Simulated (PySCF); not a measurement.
**Po²⁺ (polonium, charge +2): PBEsol calculation**

Configuration: [Xe] 4f14 5d10 6s1 6p3, high-spin 5S determinant (an excited configuration). Computed with PySCF 2.14 in def2-QZVPPD with the def2 core potential (60 electrons) (8s7p5d4f1g, 91 functions), with a scalar-relativistic core potential.

```json
{
 "Total energy": "-236.2331 hartree",
 "One-electron energy": "-395.1792 hartree",
 "Hartree (Coulomb) energy": "176.4611 hartree",
 "Exchange-correlation energy": "-17.5150 hartree",
 "⟨S²⟩": "6.0021",
 "⟨L²⟩": "0.000",
 "Sum of ⟨r⟩": "28.39 bohr",
 "Sum of ⟨r²⟩": "47.01 bohr²"
}
```

```tsv
shell	electrons	mean orbital energy (hartree)	rms radius, mean of both spins (bohr)
5s α	1	-7.03299	0.868
5s β	1	-7.01676	0.868
5p α	3	-4.66736	0.986
5p β	3	-4.65197	0.986
5d α	5	-1.94738	1.26
5d β	5	-1.91483	1.26
6s α	1	-1.32764	2.07
6p α	3	-0.85161	2.56
```

Energies and moments cover only the electrons outside the core potential. Spin-orbit coupling, which splits the p, d and f shells strongly at this Z, is absent. Spin-orbit coupling is strong in this species (close to jj coupling), so the high-spin LS determinant is a model state, not a physical level.
